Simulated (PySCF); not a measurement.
Match the calculated data to a structure.

All candidates are C4H5F3O.

| technique | computed result |
| --- | --- |
| UV, first state | lowest singlet excitation: 5.71 eV (217 nm, f = 0.005) [TDDFT B3LYP/def2-SVPD] |
| NMR, other nuclei | isotropic shieldings of nuclei other than C and H, by class: -129 (1 O), 141 (1 F), 300 (2 F) ppm [GIAO PBE0/pcSseg-1] |
| 1H NMR | chemical shifts (computed TMS as zero) by class: 2.25 (2 H), 1.10 (3 H) ppm [GIAO PBE0/pcSseg-1] |
| 13C NMR | chemical shifts (computed TMS as zero) by class: 163.1 (1 C), 123.8 (1 C), 34.3 (1 C), 9.1 (1 C) ppm [GIAO PBE0/pcSseg-1] |
| UV, strongest line | among the 8 lowest singlet transitions: S8 at 8.92 eV (139 nm, f = 0.048) [TDDFT B3LYP/def2-SVPD] |
| Dipole | 2.97 D [B3LYP/def2-SVPD] |
| Polarisability | 53.7 au [B3LYP/def2-SVPD] |
| Rotational structure | rotational constants A, B, C: 2.316, 1.874, 1.642 GHz [GFN2-xTB] |

The electronic properties come from PySCF, for the isolated species, density fitting. Levels stand in brackets. Geometry: GFN2-xTB, one conformer, isolated molecule. NMR classes are plain means over equivalent atoms (diastereotopic ones count apart unless rotation or inversion swaps them), as if these changed places fast.

Question: Which candidate is it?
A. `CCC(F)(F)C(=O)F`
B. `C[C@@H](F)[C@@H](F)C(=O)F`
C. `FC(F)(F)[C@@H]1CCO1`
D. `CCC(=O)C(F)(F)F`

Answer: A. It is `CCC(F)(F)C(=O)F`. Numbering: `[CH3:1][CH2:2][C:3]([F:4])([F:5])[C:6](=[O:7])[F:8]`. Its formula, C4H5F3O, gives 1 degree of unsaturation: 0 rings and 1 π bond in the structure found. 4 carbons fall into 4 classes; from least to most shielded: acyl halide carbon [C6] (163.1 ppm), CF2 carbon [C3] (123.8 ppm), chain CH2 carbon [C2] (34.3 ppm), methyl carbon [C1] (9.1 ppm). Hydrogen classes from least to most shielded: 2 H on a chain CH2 carbon, C2 (2.25 ppm), 3 H on a methyl carbon, C1 (1.10 ppm). The other shieldings belong to: -129 ppm, carbonyl oxygen [O7]; 141 ppm, acyl fluorine [F8]; 300 ppm, fluorine of a CF2 group [F4/F5]. S1 is mainly HOMO→LUMO (weight 0.93); the largest Löwdin shares of the orbital it empties are 0.47 on the carbonyl oxygen, 0.11 on the CF2 carbon, 0.10 on the acyl halide carbon and 0.09 on a fluorine of a CF2 group, of the orbital it fills 0.39 on the acyl halide carbon, 0.33 on the carbonyl oxygen, 0.10 on the acyl fluorine and 0.06 on the CF2 carbon. The optimised geometry has point group C1 and is an asymmetric top.

The others, at the same levels:
- `CCC(=O)C(F)(F)F` fails: its computed 13C shifts are 199.7 (1 C), 125.9 (1 C), 33.3 (1 C), 7.9 (1 C) ppm, 1H shifts are 2.89 (2 H), 1.18 (3 H) ppm and rotational constant A is 3.501 GHz (against 2.316 GHz).
- `FC(F)(F)[C@@H]1CCO1` fails: its computed 13C shifts are 134.1 (1 C), 81.2 (1 C), 72.3 (1 C), 24.7 (1 C) ppm, 1H shifts are 4.96 (1 H), 4.85 (1 H), 4.83 (1 H), 2.95 (1 H), 2.75 (1 H) ppm and rotational constant A is 3.769 GHz (against 2.316 GHz).
- `C[C@@H](F)[C@@H](F)C(=O)F` fails: its computed 13C shifts are 166.5 (1 C), 94.3 (1 C), 92.1 (1 C), 20.6 (1 C) ppm, 1H shifts are 5.10 (1 H), 4.78 (1 H), 1.66 (3 H) ppm and rotational constant A is 2.942 GHz (against 2.316 GHz).

Each candidate is one conformer, not necessarily the lowest. Dipoles, sizes and rotational constants follow the conformer. The torsions of the flexible species, by atom-mapped SMILES:
- `[CH3:1][CH2:2][C:3]([F:4])([F:5])[C:6](=[O:7])[F:8]`: C1–C2–C3–F4 180°, C2–C3–C6–O7 109°
- `[CH3:1][CH2:2][C:3](=[O:4])[C:5]([F:6])([F:7])[F:8]`: C1–C2–C3–O4 0°, C2–C3–C5–F6 180°
- `[F:1][C:2]([F:3])([F:4])[C@@H:5]1[CH2:6][CH2:7][O:8]1`: F1–C2–C5–C6 171°
- `[CH3:1][C@@H:2]([F:3])[C@@H:4]([F:5])[C:6](=[O:7])[F:8]`: C1–C2–C4–F5 63°, C2–C4–C6–O7 107°

Timing: 7 timed runs behind this (inputs of 13 atoms) took 14 to 79 s of wall time each (median 33 s), on one thread of Arm Neoverse N1 or Intel Xeon Platinum 8488C (where recorded). Among them: TDDFT B3LYP/def2-SVPD, 32 s; PBE0/pcSseg-1 NMR shielding (4 runs), 14 to 46 s each. The times give a sense of scale, and aren't a controlled comparison. Some hosts were shared with other jobs.
